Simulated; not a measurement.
Coulomb parameter of the 5f shell of the uranium ion U+ in the model configuration [Rn] 5f2 7s2 7p1, as a second difference U = [E(n + 0.5) + E(n - 0.5) - 2 E(n)] / (0.5)^2 with all orbitals relaxed. "Bare": the charge of the atom changes with n. "Screened": the 7p shell takes up the change at fixed total charge, which measures U(5f,5f) + U(7p,7p) - 2 U(5f,7p). Calculated with a radial shooting solver on a logarithmic mesh with Libxc functionals: scalar-relativistic Kohn-Sham, BLYP, spin-unpolarised, spherical densities, point nucleus. Estimate both.

Answer. U(bare) = 12.104 eV, U(screened by 7p) = 5.226 eV, against the Slater integral F0(5f,5f) = 18.188 eV with frozen orbitals.

Run times: 5 timed runs behind this took 0.14 to 0.16 s of wall time each (median 0.15 s), on one thread (processor not recorded).
